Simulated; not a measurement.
Task: The protactinium ion Pa2+, 89 electrons, occupied as [Rn] 5f2 6d1. Method: scalar-relativistic Kohn-Sham, BLYP, spin-unpolarised, spherical densities, finite nucleus; Fermi nuclear charge, rms radius 5.6995 fm; computed with a radial shooting solver on a logarithmic mesh with Libxc functionals. Some entries of the table are withheld. Estimate them.

orbital,occ.,eigenvalue (hartree),<r> (bohr)
1s,2,(1),0.01388
2s,2,-773.0714,(2)
2p,6,-645.1916,0.05412
3s,2,-194.7820,(3)
3p,6,-159.1605,0.1543
3d,10,-127.6156,0.1402
4s,2,-49.59240,0.3260
4p,6,-37.94427,0.3506
4d,10,-26.00671,0.3643
4f,14,(4),0.3622
5s,2,-11.27862,0.6821
5p,6,-7.70117,0.7679
5d,10,-3.88597,0.9068
6s,2,-2.14289,1.508
6p,6,-1.28652,1.851
5f,2,-0.54789,1.546
7s,0,(5),3.596
6d,1,-0.51273,2.830
7p,0,-0.37074,4.545

Result: 
(1) 1s eigenvalue (hartree): -4149.394
(2) 2s <r> (bohr): 0.05827
(3) 3s <r> (bohr): 0.1503
(4) 4f eigenvalue (hartree): -13.28672
(5) 7s eigenvalue (hartree): -0.54133

Timing: the run behind this took 0.22 s on one thread (processor not recorded).
